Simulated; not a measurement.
Results of a calculation; reference values are marked as such.
Nb+, configuration [Kr] 4d4 (the NIST ground configuration). Level of theory: scalar-relativistic Kohn-Sham, exchange-only r2SCAN, spin-polarised, spherical densities, finite nucleus; open shells are filled with parallel spins first (spin-orbit coupling, left out, can overturn this in heavy ions); meta-GGA in the generalised Kohn-Sham scheme; Fermi nuclear charge, rms radius 4.324 fm (a radial shooting solver on a logarithmic mesh with Libxc functionals).

X-ray form factor f0, the Fourier transform of the density (f0(0) = 40):

sin(theta)/lambda (1/angstrom),f0 (electrons)
0.05,39.297
0.1,37.449
0.15,34.998
0.2,32.405
0.25,29.936
0.3,27.707
0.4,24.060
0.5,21.320
0.6,19.146
0.8,15.530
1,12.427
1.25,9.440
1.5,7.519
2,5.675

The calculation behind this needed 0.2 s of wall time on one thread (processor not recorded).
